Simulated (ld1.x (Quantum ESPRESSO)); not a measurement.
## Plane-wave convergence, TM potential for titanium (Ti)

titanium, norm-conserving Troullier–Martins (Kleinman–Bylander form), made with ld1.x (Quantum ESPRESSO) 7.5 (Wu–Cohen, non-relativistic). Core [Ne], reference 3s2 3p6 3d2 4s1 4p0 (charge +1). Waves: 3s (bound): rc 1.15 bohr; 3p (bound): rc 1.65 bohr; 3d (bound): rc 1.15 bohr. Local part: all-electron potential smoothed inside 1.35 bohr (lloc = -1). Core correction: none.

Occupied shells without a wave of their own: 4s. They enter only through the test configuration that unscreens the potential.

The pseudo-atom Hamiltonian at the reference potential is diagonalised in spherical Bessel functions j_l(qr) that vanish at 20 bohr, with q² up to the cutoff. All-electron valence levels (Ry): 3s -5.0662, 4s -0.7537, 3p -3.3820, 4p -0.4816, 3d -0.8485.

Problem. How do the lowest levels (Ry) of each channel move with the cutoff, and are there ghosts?

Solution.

```
cutoff (Ry)     s #1     s #2      p #1     p #2     p #3     d #1     d #2     f #1    f #2  Σ f·Δε (mRy)
          8  -4.6724  -0.7079   -3.0547  -0.3992  -0.1294  -0.2988  -0.1005  -0.0638  0.0313        3896.5
         12  -4.6889  -0.7160   -3.5845  -0.4342  -0.1391  -0.3290  -0.1098  -0.0639  0.0312        3046.5
         21  -4.8083  -0.7251   -3.7051  -0.4759  -0.1527  -0.3891  -0.1254  -0.0639  0.0312        3402.4
         30  -4.9406  -0.7391  -13.1952  -3.3349  -0.4506  -0.4428  -0.1368  -0.0639  0.0312        1359.7
         45  -5.0436  -0.7512  -50.9904  -3.3816  -0.4630  -0.5593  -0.1552  -0.0639  0.0312         628.9
         55  -5.0524  -0.7523  -66.1459  -3.3816  -0.4654  -0.6481  -0.1655  -0.0639  0.0312         432.1
         70  -5.0534  -0.7524  -77.7868  -3.3818  -0.4670  -0.7468  -0.1745  -0.0639  0.0312         231.5
        100  -5.0627  -0.7537  -81.2023  -3.3820  -0.4675  -0.8329  -0.1809  -0.0639  0.0312          38.5
        120  -5.0653  -0.7540  -81.2446  -3.3820  -0.4675  -0.8457  -0.1818  -0.0639  0.0312           7.3
        180  -5.0659  -0.7541  -81.2462  -3.3820  -0.4675  -0.8484  -0.1819  -0.0639  0.0312           0.7
        230  -5.0661  -0.7541  -81.2464  -3.3820  -0.4675  -0.8484  -0.1820  -0.0639  0.0312           0.1
        400  -5.0662  -0.7541  -81.2464  -3.3820  -0.4675  -0.8485  -0.1820  -0.0639  0.0312           0.0
```

Result: ghost state, extra bound levels that the all-electron valence spectrum of the same l lacks: p at -1105.4 eV (a true bound ghost makes a file unfit for plane-wave use); 10 mRy is reached at 120 Ry and 1 mRy at 180 Ry.

Cost: the calculation behind this took 1.3 s of wall time on one thread (processor not recorded).
